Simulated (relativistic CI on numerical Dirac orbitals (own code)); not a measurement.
Ts92+: computed level list

Calculated at this level of theory: Dirac-Coulomb-Breit CI, orbitals from a KLI potential per configuration, model QED, unscaled Slater integrals (own radial code, finite nucleus).

CI space (outside the closed core [Ne]): 3s2.3p6.3d7, 3s2.3p5.3d8, 3s2.3p4.3d9, 3s.3p6.3d8, 3p6.3d9, 3s2.3p6.3d6.4s, 3s.3p5.3d9, 3s2.3p6.3d6.4p, 3s2.3p6.3d6.4d, 3s2.3p4.3d8.4s, 3s2.3p5.3d7.4s, 3s2.3p6.3d5.4s2, 3s2.3p6.3d6.4f, 3s2.3p4.3d8.4p, 3s2.3p6.3d5.4s.4p, 3s2.3p5.3d7.4p, 3s2.3p4.3d8.4d, 3s2.3p6.3d5.4s.4d, 3s2.3p6.3d6.5s, 3s2.3p6.3d5.4p2, 3s2.3p5.3d6.4s2, 3s2.3p5.3d7.4d, 3s.3p5.3d8.4s, 3s2.3p6.3d6.5p, 3s2.3p5.3d7.4f, 3s2.3p6.3d6.5d, 3s.3p6.3d7.4s, 3s2.3p6.3d6.5f, 3s.3p5.3d8.4d, 3s.3p6.3d7.4p, 3s2.3p5.3d7.5s, 3p6.3d8.4s, 3p6.3d8.4p, 3p6.3d7.4s2. Levels of other configurations are missing.

The lowest level is 3s2.3p6.3d7 4F_9/2, with 50 % of that term; Hund's rules for 3s2.3p6.3d7 give 4F with J = 9/2, in agreement.

```
No.  Configuration  Term     J   E (eV)    %  Lifetime (s)
  1    3s2.3p6.3d7    4F   9/2     0.00   50              
  2    3s2.3p6.3d7    2P   3/2    26.58   49              
  3    3s2.3p6.3d7    2D   5/2    42.22   54      3.00e-02
  4    3s2.3p6.3d7    4F   7/2   591.72   79      3.75e-10
  5    3s2.3p6.3d7    4F   9/2   599.51   42      7.25e-10
  6    3s2.3p6.3d7    4P   3/2   612.13   38      3.87e-10
  7    3s2.3p6.3d7    2H  11/2   612.35  100      8.68e-09
  8    3s2.3p6.3d7    4P   5/2   616.23   50      7.16e-10
  9    3s2.3p6.3d7    2P   1/2   616.92   52      5.84e-10
 10    3s2.3p6.3d7    2F   7/2   630.97   66      3.50e-09
 11    3s2.3p6.3d7    2F   5/2   637.80   55      1.40e-09
 12    3s2.3p6.3d7    2D   3/2   675.06   88      1.42e-09
 13    3s2.3p6.3d7    4F   5/2  1194.77   72      2.23e-10
 14    3s2.3p6.3d7    4P   3/2  1204.44   37      2.58e-10
 15    3s2.3p6.3d7    2H   9/2  1206.07   54      4.29e-10
 16    3s2.3p6.3d7    2G   7/2  1211.19   49      4.28e-10
 17    3s2.3p6.3d7    4P   1/2  1213.66   52      3.47e-10
 18    3p5.3d8(3F)   4G°  11/2  1233.08   83      1.25e-12
 19    3p5.3d8(1D)   2D°   5/2  1256.03   54      2.85e-13
 20    3p5.3d8(1D)   2F°   7/2  1258.55   52      5.39e-13
 21    3s2.3p6.3d7    2D   5/2  1261.45   61      3.91e-10
 22    3p5.3d8(3F)   4F°   9/2  1266.23   56      1.09e-13
 23    3p5.3d8(1D)   2P°   1/2  1291.62   58      8.73e-14
 24    3p5.3d8(3F)   2F°   7/2  1315.67   46      5.08e-14
 25    3p5.3d8(1S)   2P°   3/2  1320.56   62      2.05e-13
 26    3p5.3d8(3F)   2D°   5/2  1321.53   58      9.23e-14
 27    3p5.3d8(1S)   2P°   3/2  1339.51   46      5.38e-14
 28    3s2.3p6.3d7    2D   3/2  1810.48   47      1.83e-10
 29    3p5.3d8(3F)   4G°   9/2  1836.70   62      2.80e-13
 30    3p5.3d8(3F)   4F°   7/2  1847.21   33      2.13e-13
```

Energies count from the lowest computed level; ° marks odd parity; lifetimes are radiative, by E1, M1, E2, M2 decay to levels of this space only; some are left blank where a channel outside the calculation adds to the decay or the decay crosses a small, uncertain gap. Percentages are summed over parent terms; the parents shown are those of the largest component, closed shells are left out there.

The mean weight of the leading LS term, summed over parents, in these 30 levels is 57 %, and that of the leading jj configuration (from the same eigenvectors) 100 %, so jj coupling describes them better and the LS labels are nominal.

At this charge energies of transitions that change n are usually good to better than 1 %, and those within a shell (Δn = 0) to a few per cent.

LS names give the leading component of a level, which can be under half, so a name can repeat, a term be missing and a line seem to break the LS rules.

Time and hardware: the calculation behind this took 7.4 s of wall time on one thread (processor not recorded).
